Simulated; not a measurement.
Sm(SMe)3 (C₃H₉S₃Sm). The state is a sextet with charge 0. Geometry PBE-D4/def2-SVP.

```csv
atom,x (Å),y (Å),z (Å)
Sm1,0.320,-1.482,0.080
S2,1.450,-0.481,2.283
C3,0.507,1.009,1.770
H4,0.002,0.931,0.765
H5,1.185,1.882,1.681
H6,-0.281,1.241,2.514
S7,-2.036,-2.589,0.618
C8,-2.679,-1.214,-0.416
H9,-1.887,-0.531,-0.834
H10,-3.366,-0.579,0.177
H11,-3.228,-1.612,-1.292
S12,0.480,0.150,-2.045
C13,2.114,0.720,-1.424
H14,2.418,0.243,-0.457
H15,2.099,1.816,-1.250
H16,2.902,0.496,-2.171
```

In the def2 sets Sm takes a core potential; there is no spin–orbit coupling. With an open 4f shell the SCF may have ended on a state above the lowest. At PBE-D4/def2-SVP, PBE-D4/def2-TZVP, r2SCANh-D4/def2-TZVP, PBE0-D4/def2-SVP the charge 0 sextet is spin-contaminated (final ⟨S²⟩ up to 9.18, 8.75 for a pure state).

**Question.** Estimate the α-spin orbital energies around the gap (eV) with PBE-D4/def2-SVP, PBE-D4/def2-TZVP, r2SCANh-D4/def2-TZVP, PBE0-D4/def2-SVP, CAM-B3LYP-D4/def2-TZVP.

**Answer.** 
```csv
orbital,PBE-D4/def2-SVP,PBE-D4/def2-TZVP,r2SCANh-D4/def2-TZVP,PBE0-D4/def2-SVP,CAM-B3LYP-D4/def2-TZVP
HOMO−9,-6.04,-6.16,-9.32,-10.22,-12.52
HOMO−8,-5.89,-6.02,-9.31,-10.01,-11.41
HOMO−7,-5.67,-5.82,-8.26,-9.96,-11.34
HOMO−6,-5.61,-5.76,-7.99,-9.81,-11.21
HOMO−5,-5.55,-5.69,-6.94,-7.41,-8.77
HOMO−4,-5.43,-5.58,-6.81,-7.15,-8.64
HOMO−3,-5.35,-5.47,-6.63,-7.06,-8.40
HOMO−2,-5.26,-5.39,-6.24,-6.54,-8.00
HOMO−1,-5.15,-5.28,-5.99,-6.46,-7.75
HOMO,-5.01,-5.14,-5.93,-6.25,-7.65
LUMO,-4.68,-4.81,-4.62,-4.35,-3.16
LUMO+1,-4.64,-4.75,-4.28,-3.22,-2.74
LUMO+2,-2.19,-2.34,-2.16,-1.87,-1.43
LUMO+3,-1.19,-1.51,-1.42,-0.80,-0.36
LUMO+4,-1.01,-1.37,-1.34,-0.69,-0.22
LUMO+5,-0.61,-0.97,-0.80,-0.13,0.41
β HOMO,-5.31,-5.43,-6.06,-6.37,-7.75
β LUMO,-1.95,-2.04,-1.63,-1.60,-1.21
```

Wall time of the runs with 16 atoms in the input: PBE-D4/def2-SVP single point, 29 s; PBE-D4/def2-TZVP single point, 59 s; PBE0-D4/def2-SVP single point, 66 s; CAM-B3LYP-D4/def2-TZVP single point, 3.8 min; r2SCANh-D4/def2-TZVP single point, 9 min. They ran on 4 threads of Arm Neoverse V2. Launch command: `dft run in.yaml --threads 4 --pin off --events-out ev --progress --plain --max-ram 6963MiB`. This isn't a like-for-like benchmark. The hosts were shared, so the times are rough. The program was a development build.
